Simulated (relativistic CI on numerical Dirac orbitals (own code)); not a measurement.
Level scheme of Bk⁶⁺

Computed by Dirac-Coulomb-Breit CI, KLI orbitals optimised for each configuration, model QED (radiative potential, 1s self-energy scaled to tabulated hydrogen-like ionisation energies), unscaled Slater integrals (own radial code, finite nucleus).

Configurations in the expansion (outside the closed core [Xe] 4f14 5d10 6p6): 5f⁵6s², 5f⁴6s²6d, 5f⁴6s²7s, 5f⁴6s²7p, 5f⁷, 5f⁴6s²8s, 5f³6s²7s². Levels of other configurations are missing.

The lowest level is 5f⁵6s² ⁶H°5/2, with 66 % of that term; Hund's rules for 5f⁵6s² give ⁶H° with J = 5/2, in agreement.

| No. | Configuration | Term | J | E (eV) | % | Next component (%) | jj configuration (%) |
| --- | --- | --- | --- | --- | --- | --- | --- |
| 1 | 5f⁵6s² | ⁶H° | 5/2 | 0.0000 | 66 | 25 ⁴G° | 5f5/2^5 (51) |
| 2 | 5f⁵6s² | ⁶H° | 7/2 | 0.7032 | 80 | 16 ⁴G° | 5f5/2^4 5f7/2 (67) |
| 3 | 5f⁵6s² | ⁶H° | 9/2 | 1.3282 | 86 | 7 ⁴G° | 5f5/2^3 5f7/2^2 (60) |
| 4 | 5f⁵6s² | ⁶F° | 5/2 | 1.4675 | 46 | 19 ⁴F° | 5f5/2^4 5f7/2 (45) |
| 5 | 5f⁵6s² | ⁶F° | 3/2 | 1.4947 | 67 | 18 ⁴F° | 5f5/2^4 5f7/2 (73) |
| 6 | 5f⁵6s² | ⁶F° | 1/2 | 1.5765 | 81 | 16 ⁴D° | 5f5/2^4 5f7/2 (52) |
| 7 | 5f⁵6s² | ⁶H° | 11/2 | 1.8518 | 82 | 9 ⁴I° | 5f5/2^3 5f7/2^2 (47) |
| 8 | 5f⁵6s² | ⁶F° | 7/2 | 2.0915 | 67 | 17 ⁴F° | 5f5/2^3 5f7/2^2 (49) |
| 9 | 5f⁵6s² | ⁶H° | 13/2 | 2.2810 | 69 | 19 ⁴I° | 5f5/2^3 5f7/2^2 (41) |
| 10 | 5f⁵6s² | ⁶H° | 15/2 | 2.4987 | 38 | 26 ⁴I° | 5f5/2^4 5f7/2 (58) |
| 11 | 5f⁵6s² | ⁶F° | 9/2 | 2.6897 | 75 | 11 ⁴F° | 5f5/2^3 5f7/2^2 (44) |
| 12 | 5f⁵6s² | ⁶F° | 5/2 | 2.9468 | 37 | 20 ⁴G° | 5f5/2^3 5f7/2^2 (60) |
| 13 | 5f⁵6s² | ⁴M° | 15/2 | 3.1801 | 45 | 27 ⁶H° | 5f5/2^3 5f7/2^2 (52) |
| 14 | 5f⁵6s² | ⁶F° | 11/2 | 3.2365 | 72 | 20 ⁴G° | 5f5/2^3 5f7/2^2 (37) |
| 15 | 5f⁵6s² | ⁴F° | 3/2 | 3.3290 | 74 | 21 ⁶F° | 5f5/2^3 5f7/2^2 (72) |
| 16 | 5f⁵6s² | ⁴I° | 9/2 | 3.5662 | 66 | 18 ²H° | 5f5/2^3 5f7/2^2 (52) |
| 17 | 5f⁵6s² | ⁴L° | 13/2 | 3.5928 | 45 | 24 ⁴K° | 5f5/2^4 5f7/2 (45) |
| 18 | 5f⁵6s² | ⁴K° | 11/2 | 3.6026 | 52 | 23 ⁴I° | 5f5/2^4 5f7/2 (42) |
| 19 | 5f⁵6s² | ⁴P° | 5/2 | 3.8135 | 32 | 22 ⁶P° | 5f5/2^3 5f7/2^2 (52) |
| 20 | 5f⁵6s² | ⁴G° | 7/2 | 3.8349 | 47 | 16 ⁶F° | 5f5/2^3 5f7/2^2 (53) |
| 21 | 5f⁵6s² | ⁴M° | 17/2 | 4.0114 | 67 | 16 ⁴L° | 5f5/2^3 5f7/2^2 (94) |
| 22 | 5f⁵6s² | ²P° | 1/2 | 4.2094 | 66 | 20 ⁴D° | 5f5/2^3 5f7/2^2 (48) |
| 23 | 5f⁵6s² | ⁶P° | 3/2 | 4.4297 | 49 | 36 ⁴P° | 5f5/2^3 5f7/2^2 (73) |
| 24 | 5f⁵6s² | ⁴G° | 9/2 | 4.5052 | 52 | 28 ⁴H° | 5f5/2^3 5f7/2^2 (77) |
| 25 | 5f⁵6s² | ⁴L° | 15/2 | 4.5190 | 38 | 31 ⁴K° | 5f5/2^3 5f7/2^2 (66) |
| 26 | 5f⁵6s² | ⁴M° | 19/2 | 4.6216 | 65 | 15 ⁴L° | 5f5/2^3 5f7/2^2 (67) |
| 27 | 5f⁵6s² | ⁴F° | 5/2 | 4.6746 | 57 | 25 ⁴G° | 5f5/2^2 5f7/2^3 (52) |
| 28 | 5f⁵6s² | ⁴H° | 7/2 | 4.8158 | 44 | 32 ²G° | 5f5/2^3 5f7/2^2 (44) |
| 29 | 5f⁵6s² | ⁴K° | 13/2 | 4.8424 | 41 | 30 ⁴L° | 5f5/2^3 5f7/2^2 (61) |
| 30 | 5f⁵6s² | ⁴H° | 11/2 | 4.8439 | 37 | 20 ⁴G° | 5f5/2^3 5f7/2^2 (54) |
| 31 | 5f⁵6s² | ²K° | 15/2 | 4.8639 | 27 | 18 ⁴L° | 5f5/2^3 5f7/2^2 (52) |
| 32 | 5f⁵6s² | ²G° | 9/2 | 4.9141 | 24 | 22 ⁴I° | 5f5/2^4 5f7/2 (44) |
| 33 | 5f⁵6s² | ⁴M° | 21/2 | 4.9244 | 58 | 33 ²N° | 5f5/2^3 5f7/2^2 (73) |
| 34 | 5f⁵6s² | ⁴I° | 11/2 | 5.0821 | 51 | 30 ⁴K° | 5f5/2^2 5f7/2^3 (64) |
| 35 | 5f⁵6s² | ⁴L° | 17/2 | 5.0950 | 41 | 30 ²M° | 5f5/2^3 5f7/2^2 (80) |
| 36 | 5f⁵6s² | ⁴I° | 13/2 | 5.1727 | 40 | 30 ²K° | 5f5/2^3 5f7/2^2 (63) |
| 37 | 5f⁵6s² | ⁴D° | 7/2 | 5.1896 | 44 | 31 ⁶P° | 5f5/2^3 5f7/2^2 (51) |
| 38 | 5f⁵6s² | ⁶P° | 5/2 | 5.3196 | 39 | 18 ⁴D° | 5f5/2^3 5f7/2^2 (51) |
| 39 | 5f⁵6s² | ⁴H° | 13/2 | 5.3899 | 43 | 18 ²I° | 5f5/2^3 5f7/2^2 (66) |
| 40 | 5f⁵6s² | ⁴D° | 3/2 | 5.4993 | 52 | 12 ⁶P° | 5f5/2^2 5f7/2^3 (58) |
| 41 | 5f⁵6s² | ⁴F° | 7/2 | 5.5615 | 33 | 22 ⁴G° | 5f5/2^2 5f7/2^3 (48) |
| 42 | 5f⁵6s² | ⁴H° | 9/2 | 5.5735 | 31 | 23 ⁴G° | 5f5/2^2 5f7/2^3 (47) |
| 43 | 5f⁵6s² | ⁴G° | 7/2 | 5.6154 | 52 | 22 ⁴F° | 5f5/2^3 5f7/2^2 (46) |
| 44 | 5f⁵6s² | ⁴K° | 17/2 | 5.7001 | 56 | 20 ⁴M° | 5f5/2^2 5f7/2^3 (88) |
| 45 | 5f⁵6s² | ⁴G° | 5/2 | 5.7267 | 75 | 12 ²F° | 5f5/2^2 5f7/2^3 (50) |

Energies count from the lowest computed level; ° marks odd parity. Filled j subshells are mostly left out of the jj labels.

The mean weight of the leading LS term, summed over parents, in these 45 levels is 54 %, and that of the leading jj configuration (from the same eigenvectors) 57 %.

At this charge configurations can still be misplaced by up to about 7 % of their energy. Terms inside the open d or f shell come out 10 to 20 % too wide with unscaled integrals. Levels and lines within the n = 5 or 6 shells can be off by up to 10 % or somewhat more, and those that change n by about 2 %, since core polarisation is missing.

LS names give the leading component of a level, which can be under half, so a name can repeat, a term be missing and a line seem to break the LS rules.

The calculation behind this took 2 s (wall time) on one thread (processor not recorded).
